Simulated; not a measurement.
Ligand exchange: Ga(CH3)Cl2 + SnH3Cl → GaCl3 + SnH3(CH3)

Species: Ga(CH3)Cl2, singlet; SnH3Cl `[Cl][SnH3]`, singlet; GaCl3 `[Cl][Ga]([Cl])[Cl]`, singlet; SnH3(CH3), singlet. The partners trade CH3 for Cl: Ga–CH3 and Sn–Cl bonds give way to Ga–Cl and Sn–CH3.

Shapes, held fixed at every level: PBE0-D4/def2-TZVP. Programs: an electronic-structure code. Electronic energies: no zero-point or thermal term.

```json
{"level": "SPW92/def2-TZVPP", "kind": "LDA", "ΔE (kJ/mol)": "+8.7", "less CCSD(T)/def2-TZVPP": "+8.4", "core time (sum over the molecules)": "8.9 s"}
{"level": "PBE-D4/def2-TZVPP", "kind": "GGA", "ΔE (kJ/mol)": "+10.0", "less CCSD(T)/def2-TZVPP": "+9.7", "core time (sum over the molecules)": "17 s"}
{"level": "B3LYP-D4/def2-TZVPP", "kind": "global hybrid", "ΔE (kJ/mol)": "+10.6", "less CCSD(T)/def2-TZVPP": "+10.3", "core time (sum over the molecules)": "34 s"}
{"level": "PBE0-D4/def2-TZVPP", "kind": "global hybrid", "ΔE (kJ/mol)": "+8.4", "less CCSD(T)/def2-TZVPP": "+8.1", "core time (sum over the molecules)": "23 s"}
{"level": "r2SCAN0-D4/def2-TZVPP", "kind": "global hybrid", "ΔE (kJ/mol)": "+7.6", "less CCSD(T)/def2-TZVPP": "+7.3", "core time (sum over the molecules)": "38 s"}
{"level": "MP2/def2-SVP", "kind": "perturbation theory", "ΔE (kJ/mol)": "-4.5", "less CCSD(T)/def2-TZVPP": "-4.8", "core time (sum over the molecules)": "–"}
{"level": "CCSD(T)/def2-TZVPP", "kind": "coupled cluster or CI", "ΔE (kJ/mol)": "+0.3", "less CCSD(T)/def2-TZVPP": "0.0", "core time (sum over the molecules)": "6.6 min"}
```

The highest level, CCSD(T)/def2-TZVPP, gives ΔE = +0.3 kJ/mol; the levels span -4.5 to +10.6. That is about zero within the method's error. They disagree on the sign: 6 of 7 are positive. The column of differences is taken from that level and isn't an error. No measured value is set beside it here. For atoms past krypton def2 sets carry core potentials with scalar relativity. Relativity is left out for Ga. Outer-core shells of Ga, Sn are correlated, in sets that cover them unevenly. Core time is wall time times threads, on shared x86 and Arm servers, and rough.

Run times: 31 timed runs behind this (inputs of 4 to 8 atoms) took 0.5 to 82 s of wall time each (median 2.6 s), on 2 to 4 threads of Arm Neoverse V1 (where recorded). Of these: PBE-D4/def2-TZVPP single point (4 runs), 0.9 to 2.6 s each on 2 to 4 threads; CCSD(T)/def2-SVP single point (4 runs), 0.65 to 3.3 s each on 2 to 4 threads; r2SCAN0-D4/def2-TZVPP single point (4 runs), 1.4 to 6 s each on 2 to 4 threads; PBE0-D4/def2-TZVP vibrational analysis (3 runs), 15 to 82 s each on 2 threads. This isn't a like-for-like benchmark. Some hosts were shared, so the times are rough. The program was a development build.
